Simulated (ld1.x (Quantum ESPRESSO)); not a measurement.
Logarithmic derivatives: Md, PAW

ld1.x (Quantum ESPRESSO) 7.5 input, shortened:

```
&input
   title='Md', zed=101., rel=2, dft='PBE', iswitch=3,
   config='[Rn] 5f12 6d1 7s2 7p0', rel_dist='average'
 /
 &inputp
   pseudotype=3, lpaw=.true., tm=.true., lloc=-2, rcloc=2.45,
   nlcc=.true.,
   which_augfun='PSQ', rmatch_augfun_nc=.true.
 /
6
6S  1  0   2.00   0.00  2.00  2.35  0.0
7S  2  0   2.00   0.00  2.00  2.35  0.0
6P  2  1   6.00   0.00  2.05  2.35  0.0
7P  3  1   0.00   0.00  2.05  2.35  0.0
6D  3  2   1.00   0.00  2.90  3.10  0.0
6D  3  2   0.00   5.10  2.90  3.10  0.0
 &test
   configts(1)='6s2 6p6 6d1 7s2 7p0'
 /
```

Open shells are filled in proportion to 2j + 1 (rel_dist='average').

The phase is arctan(r·u′/u) with u = r·R(r), unwrapped; energies in Ry, scanned from -7 to 5 Ry. A pole is an energy at which the radial function vanishes at the test radius. The pseudo phase is shifted by a multiple of π to meet the all-electron one at the reference energy, and phase errors are pseudo minus all-electron; the curves can meet again beyond the range given. Levels narrower than the energy grid can be missing from the lists of poles.

```json
{"channel": "p1/2", "radius (bohr)": "3.33", "reference energy (Ry)": "-0.13", "poles, all-electron": "-3.03, 1.80", "poles, pseudo": "-3.03, 1.78", "unbroken range about the reference energy with phases within 0.05 rad": "below 3.7", "phase error 1 Ry above the reference energy (rad)": "-0.001"}
{"channel": "p3/2", "radius (bohr)": "3.33", "reference energy (Ry)": "-0.07", "poles, all-electron": "-1.78, 2.66", "poles, pseudo": "-1.78, 2.62", "unbroken range about the reference energy with phases within 0.05 rad": "below 4.3", "phase error 1 Ry above the reference energy (rad)": "-0.002"}
{"channel": "d3/2", "radius (bohr)": "3.33", "reference energy (Ry)": "-0.14", "poles, all-electron": "0.35, 4.58", "poles, pseudo": "0.35, 4.58", "unbroken range about the reference energy with phases within 0.05 rad": "below 1.9", "phase error 1 Ry above the reference energy (rad)": "+0.003"}
{"channel": "d5/2", "radius (bohr)": "3.33", "reference energy (Ry)": "-0.10", "poles, all-electron": "0.49, 4.81", "poles, pseudo": "0.48, 4.81", "unbroken range about the reference energy with phases within 0.05 rad": "below 2.0", "phase error 1 Ry above the reference energy (rad)": "-0.005"}
```

The ghost test of this file was not conclusive.

Phases in the d3/2 channel:

```csv
E (Ry),all-electron,pseudo
-7.00,1.456,1.456
-6.74,1.454,1.454
-6.48,1.452,1.452
-6.22,1.449,1.449
-5.96,1.447,1.447
-5.70,1.444,1.444
-5.44,1.441,1.441
-5.18,1.437,1.437
-4.92,1.434,1.434
-4.66,1.430,1.430
-4.40,1.426,1.426
-4.14,1.421,1.421
-3.88,1.416,1.416
-3.62,1.410,1.410
-3.36,1.403,1.403
-3.10,1.396,1.396
-2.84,1.388,1.388
-2.58,1.378,1.378
-2.32,1.366,1.366
-2.06,1.352,1.352
-1.80,1.334,1.334
-1.54,1.310,1.311
-1.28,1.278,1.278
-1.02,1.227,1.227
-0.76,1.135,1.136
-0.50,0.907,0.908
-0.24,-0.102,-0.102
0.02,-1.265,-1.264
0.28,-1.533,-1.532
0.54,-1.648,-1.646
0.80,-1.728,-1.725
1.06,-1.804,-1.800
1.32,-1.900,-1.892
1.58,-2.051,-2.034
1.84,-2.360,-2.318
2.10,-3.082,-2.989
2.36,-3.897,-3.838
2.62,-4.264,-4.240
2.88,-4.429,-4.418
3.14,-4.521,-4.514
3.40,-4.579,-4.575
3.66,-4.621,-4.618
3.92,-4.653,-4.651
4.18,-4.679,-4.678
4.44,-4.701,-4.701
4.70,-4.721,-4.721
4.96,-4.740,-4.740
```

The run behind this took 2.2 s on one thread (processor not recorded).
